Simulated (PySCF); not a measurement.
Molfile (atoms numbered from 1):
```
C5H10NOPSi
     RDKit          3D

 19 19  0  0  0  0  0  0  0  0999 V2000
   -2.5349    0.8013   -0.8132 C   0  0  0  0  0  0  0  0  0  0  0  0
   -1.7705   -0.1703   -0.0694 N   0  0  0  0  0  0  0  0  0  0  0  0
   -2.3183   -1.4915    0.0857 C   0  0  0  0  0  0  0  0  0  0  0  0
   -0.4308   -0.0404    0.0910 C   0  0  0  0  0  0  0  0  0  0  0  0
    0.0646    1.1834   -0.1471 O   0  0  0  0  0  0  0  0  0  0  0  0
    1.4041    1.2398    0.0800 C   0  0  0  0  0  0  0  0  0  0  0  0
    1.9814    0.0826    0.4822 C   0  0  0  0  0  0  0  0  0  0  0  0
    3.7968   -0.0721    0.8644 Si  0  0  0  0  0  4  0  0  0  0  0  0
    0.7500   -1.2319    0.5824 P   0  0  0  0  0  0  0  0  0  0  0  0
   -2.5879    0.5554   -1.8913 H   0  0  0  0  0  0  0  0  0  0  0  0
   -2.0829    1.7937   -0.7074 H   0  0  0  0  0  0  0  0  0  0  0  0
   -3.5606    0.8415   -0.4174 H   0  0  0  0  0  0  0  0  0  0  0  0
   -2.0874   -2.1489   -0.7749 H   0  0  0  0  0  0  0  0  0  0  0  0
   -3.4093   -1.4244    0.1976 H   0  0  0  0  0  0  0  0  0  0  0  0
   -1.9043   -1.9626    0.9916 H   0  0  0  0  0  0  0  0  0  0  0  0
    1.8327    2.2242   -0.1052 H   0  0  0  0  0  0  0  0  0  0  0  0
    4.4428   -1.1095    0.0041 H   0  0  0  0  0  0  0  0  0  0  0  0
    4.0158   -0.4567    2.2919 H   0  0  0  0  0  0  0  0  0  0  0  0
    4.4564    1.2466    0.6118 H   0  0  0  0  0  0  0  0  0  0  0  0
  1  2  1  0
  2  3  1  0
  2  4  1  0
  4  5  1  0
  5  6  1  0
  6  7  2  0
  7  8  1  0
  7  9  1  0
  9  4  2  0
  1 10  1  0
  1 11  1  0
  1 12  1  0
  3 13  1  0
  3 14  1  0
  3 15  1  0
  6 16  1  0
  8 17  1  0
  8 18  1  0
  8 19  1  0
M  END
```

Theoretical values (PySCF 2.14.0 with density-fitted response routines): CAM-B3LYP/pcSseg-1 with gauge-including orbitals, geometry from PBE0-D3(BJ)/def2-SVP. Rapidly exchanging positions averaged, no solvent, relativity neglected, single conformer.

δ = σ(ref) − σ, references computed at the same level: TMS for $^{13}$C (182.45 ppm) and $^{1}$H (31.33 ppm) and $^{29}$Si (343.41 ppm); $^{15}$N (267.29 ppm) against NH3; $^{17}$O (338.55 ppm) against H2O; $^{31}$P (299.17 ppm) vs H3PO4.

```
                  atoms    nucleus  count  δ (ppm)
                     C7   $^{13}$C      1        ?
                     C4   $^{13}$C      1    213.3
                     N2   $^{15}$N      1     95.5
                     P9   $^{31}$P      1        ?
                  C1/C3   $^{13}$C      2     38.2
                     C6   $^{13}$C      1    149.8
                    H16    $^{1}$H      1     7.09
            H17/H18/H19    $^{1}$H      3     4.35
                    Si8  $^{29}$Si      1        ?
H10/H11/H12/H13/H14/H15    $^{1}$H      6     2.88
                     O5   $^{17}$O      1    321.3
```

Q: Estimate the values marked ?.

A: 
- C7: 132.3 ppm, substituted aromatic carbon
- Si8: -76.9 ppm, silicon bonded to C, 3 H
- P9: 29.7 ppm, phosphorus bonded to 2 C, in a 5-membered ring

Shifts are as computed, not scaled to solution data. Of 1313 compounds with measured shifts, 239 miss one by over three times the rms of a fit or turn the order of signals round; such compounds aren't used in these exercises. Unscaled 17O shifts of doubly bonded oxygen tend to come out too high, by tens of ppm or more. Experimental scales use liquid or dissolved standards, which lie at an offset from isolated NH3 (liquid NH3: subtract about 20 ppm) and H2O (liquid H2O: subtract about 36 ppm) and H3PO4.

The CAM-B3LYP/pcSseg-1 NMR shielding run behind this (19 atoms in its input) took 55 s (wall time) on one thread of Intel Xeon Platinum 8488C, with a peak memory of 1.2 GiB. The host was shared with other jobs, which can slow a run.
